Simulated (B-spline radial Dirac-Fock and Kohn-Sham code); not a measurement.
Method: configuration-average Dirac-Fock orbitals. Computed with a B-spline atomic structure program.

Question: This computed X-ray form factor belongs to an atom or ion in its tabulated ground configuration. Which?

```tsv
sin θ/λ (Å⁻¹)	f₀
0.09	17.980
0.11	17.971
0.17	17.930
0.76	16.676
0.93	16.075
1.77	12.411
5.11	5.114
6.32	4.123
7.82	3.022
```

Answer: Ir⁵⁹⁺, with 18 electrons in [Ne] 3s2 3p6. f₀ tends to the number of electrons as s goes to zero, which the first rows give only roughly, and the rate of fall reflects the nuclear charge, 77.

Question: This computed X-ray form factor belongs to an atom or ion in its tabulated ground configuration. Which?

| sin θ/λ (Å⁻¹) | f₀ |
| --- | --- |
| 0.08 | 47.896 |
| 0.13 | 47.725 |
| 0.3 | 46.563 |
| 0.72 | 40.567 |
| 0.9 | 37.178 |
| 1.12 | 32.885 |
| 3.32 | 12.603 |
| 5.13 | 7.163 |
| 6.37 | 5.388 |

Answer: Es⁵¹⁺, with 48 electrons in [Kr] 4d10 4f2. f₀ tends to the number of electrons as s goes to zero, which the first rows give only roughly, and the rate of fall reflects the nuclear charge, 99.

Question: This computed X-ray form factor belongs to an atom or ion in its tabulated ground configuration. Which?

```csv
sin θ/λ (Å⁻¹),f₀
0.3,2.991
0.35,2.988
0.7,2.953
1.1,2.888
1.6,2.775
2,2.666
2.5,2.516
4,2.074
6,1.662
```

Answer: Ce⁵⁵⁺, with 3 electrons in [He] 2s1. f₀ tends to the number of electrons as s goes to zero, which the first rows give only roughly, and the rate of fall reflects the nuclear charge, 58.

Question: This computed X-ray form factor belongs to an atom or ion in its tabulated ground configuration. Which?

| sin θ/λ (Å⁻¹) | f₀ |
| --- | --- |
| 0.13 | 65.468 |
| 0.16 | 64.709 |
| 0.26 | 61.292 |
| 0.32 | 58.746 |
| 1.25 | 24.622 |
| 1.57 | 19.426 |
| 3.09 | 10.263 |
| 3.88 | 7.443 |
| 4.87 | 5.503 |

Answer: Bi¹⁶⁺, with 67 electrons in [Kr] 4d10 4f14 5s2 5p5. f₀ tends to the number of electrons as s goes to zero, which the first rows give only roughly, and the rate of fall reflects the nuclear charge, 83.
